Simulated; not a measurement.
The structure below was handed to an optimiser as a first guess. Cl2H4O2Si2 (intended: SMILES O[Si@H](Cl)O[SiH2]Cl), every atom displaced at random, sigma 0.45 A.

```xyz
10

O     -2.0644    -0.1549     1.2202
Si    -0.7194    -0.6590    -0.4224
Cl    -0.9182    -2.0936    -0.4076
O      0.0939     0.8640    -2.1829
Si     1.4044     0.5009    -0.4109
Cl     2.7481    -0.9411    -1.5810
H     -2.2657    -0.7729     2.3545
H     -2.1923     0.1186    -0.6586
H      2.3726     2.5891     0.0510
H      1.5410     0.5488     2.0378
```
Charge 0, spin multiplicity 1.

Calculation: PBE0/def2-TZVP, restricted.

After 23 energy evaluations the energy has fallen by 621.7 kcal/mol and the intended bonds are there. Against the start: No longer counted as bonds: Si2–Si5 (2.42 → 3.13 Å). Newly counted as bonds: O1–Si2 (2.18 → 1.63 Å), O1–H7 (1.31 → 0.96 Å), Si2–O4 (2.47 → 1.62 Å), O4–Si5 (2.23 → 1.63 Å), Si5–H9 (2.35 → 1.48 Å), Si5–H10 (2.45 → 1.48 Å). The end point (C1): very flat minimum (lowest mode 8i cm⁻¹; its symmetry is not resolved).

Final geometry:
```xyz
10

O     -1.6994    -0.0436     1.3192
Si    -1.2836    -0.3193    -0.2300
Cl    -1.0518    -2.3359    -0.5174
O      0.0971     0.4676    -0.5209
Si     1.6613     0.7315    -0.1521
Cl     2.8549    -0.5083    -1.2585
H     -2.1906    -0.7193     1.7884
H     -2.2923     0.1604    -1.1846
H      1.9888     2.1226    -0.5188
H      1.9156     0.4441     1.2747
```

Bonds are judged by distance (1.2 times the sum of covalent radii, 1.32 for bridging hydrogen, 1.5 where pieces are held stiffly; atoms across a flat four-ring of two O, N, S or halogen bridges, and doubly bridged s-block atoms, are not joined).
